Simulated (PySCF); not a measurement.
## A survey of 29Si NMR shifts

PySCF 2.14.0 with density-fitted response routines calculation with geometry: GFN2-xTB and GIAO PBE0/pcSseg-1 shieldings; one averaged value for each set of equivalent atoms, no solvent, one conformer, non-relativistic.

Shieldings were converted by a linear fit to measured shifts: 29Si (scatter 8.9 ppm rms, 25.8 ppm with the 6 outliers that the fit left out vs TMS, solution or neat liquid). A few per cent of atoms miss by over 2 rms, more outside the fitted compound classes.

Task: Give the 29Si shifts of `C[Si](C)(C)[Si](Cl)(Cl)Cl`, `C[Si](C)(Cl)[Si](C)(Cl)Cl`, `C#C/C(=C/[SiH3])C(F)(F)F`, `C#C/C(=C\[SiH3])C(F)(F)F`, `O=C1OC=C([SiH2]CCl)CO1`.

Result: 
```
                                                   compound                         environment  δ (ppm)
[CH3:1][Si:2]([CH3:3])([CH3:4])[Si:5]([Cl:6])([Cl:7])[Cl:8]     Si5: silicon bonded to 3 Cl, Si     25.7
[CH3:1][Si:2]([CH3:3])([CH3:4])[Si:5]([Cl:6])([Cl:7])[Cl:8]      Si2: silicon bonded to 3 C, Si    -14.8
[CH3:1][Si:2]([CH3:3])([Cl:4])[Si:5]([CH3:6])([Cl:7])[Cl:8]  Si5: silicon bonded to C, 2 Cl, Si     23.0
[CH3:1][Si:2]([CH3:3])([Cl:4])[Si:5]([CH3:6])([Cl:7])[Cl:8]  Si2: silicon bonded to 2 C, Cl, Si      7.3
                                   C#C/C(=C/[SiH3])C(F)(F)F            silicon bonded to C, 3 H    -74.7
                                   C#C/C(=C\[SiH3])C(F)(F)F            silicon bonded to C, 3 H    -75.4
                                     O=C1OC=C([SiH2]CCl)CO1          silicon bonded to 2 C, 2 H    -41.4
```

Task: Order these by 29Si shift, lowest first.
A. FC[Si@]1(F)C=CC(F)=C1
B. FC(F)(F)C1=C[SiH2]C=C1
C. O=S(=O)(O)CO[SiH]1CCC1
D. C=C(C)[C@@H]1O[Si@@H](Cl)OC1=O
E. C=CCC#C[Si](F)(F)F

Result: E (-78.7 ppm, silicon bonded to C, 3 F), B (-39.7 ppm, silicon bonded to 2 C, 2 H, in a 5-membered ring), C (-29.4 ppm, silicon bonded to 2 C, O, H, in a 4-membered ring), D (-17.7 ppm, silicon bonded to Cl, 2 O, H, in a 5-membered ring), A (1.1 ppm, silicon bonded to 3 C, F, in a 5-membered ring).

Cost: 10 timed runs behind this (PBE0/pcSseg-1 NMR shielding; inputs of 14 to 20 atoms) took 32 s to 1.7 min of wall time each (median 76 s), on one thread of various AMD EPYC, Arm Neoverse and Intel Xeon processors (where recorded). Some hosts were shared with other jobs, which can slow a run.
